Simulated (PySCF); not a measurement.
Fine-structure interval of Fm(63+) by level of theory

Fm(63+) [Kr] 4d1 [4d3/2^1, M_J = 3/2] → Fm(63+) [Kr] 4d1 [4d5/2^1, M_J = 5/2], as a difference of total energies. Calculation: PySCF 2.14, in an even-tempered Gaussian basis (15 s from 12 bohr⁻², ratio 2.8; 14 p from 15 bohr⁻², ratio 2.8; 9 d from 15 bohr⁻², ratio 2.8; 3 f from 54 bohr⁻², ratio 3); the two-component X2C-1e Hamiltonian. Correlated levels: [Ar] 3d10 frozen; the 88 highest virtual spinors dropped. "Screened" scales the spin-orbit matrix elements by Boettger's factors to mimic the two-electron term; Breit and QED terms are absent.

| method | fine-structure interval (cm⁻¹) |
| --- | --- |
| GHF (screened spin-orbit) | 771130 |
| GMP2 (screened spin-orbit) | 772820 |
| GHF (bare spin-orbit) | 858510 |
